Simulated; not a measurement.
Species: hexadecafluoro Zn phthalocyanine, charge 0, multiplicity 1, gas phase. Level: PBE-D3(BJ)/def2-SVP. The multiplicity was assumed; other spin states weren't computed. The geometry has D4h symmetry (within 0.05 Å) and had no frequency check at the DFT level, so a distortion to lower symmetry isn't ruled out. 1 Ha = 27.2114 eV.

| state (all at the geometry of the parent) | total energy (Ha) |
|---|---|
| parent, N electrons | -5028.15808 |
| N − 1 electrons | -5027.90850 |
| N + 1 electrons | -5028.25459 |

The Kohn–Sham HOMO–LUMO gap of the parent is 1.31 eV, and the atom farthest from the centroid lies 7.9 Å from it.

Task: Work out the vertical ionisation energy, the vertical electron affinity and the fundamental gap. Read what the fundamental gap exceeds the Kohn–Sham gap by as a charging energy e²/C, and give C and the radius of a conducting sphere of that capacitance.

Result: IE = E(N − 1) − E(N) = 0.24958 Ha = 6.79 eV. EA = E(N) − E(N + 1) = 0.09651 Ha = 2.63 eV. Both are measured against an electron at rest far away. Fundamental gap IE − EA = 4.16 eV. The basis has no diffuse functions, which puts the anion too high, so the affinity is too small and the gap too large. Charging energy U = 4.16 − 1.31 = 2.85 eV. C = e²/U = 0.1602 aF·eV / 2.85 eV = 0.056 aF. A sphere has C = 4πε₀R, so R = 14.40 eV·Å / U = 5.1 Å, against 7.9 Å to the farthest nucleus. The reading is a model: it holds as far as a semilocal functional adds the electron as a classical charge, and a dielectric around the species lowers U.
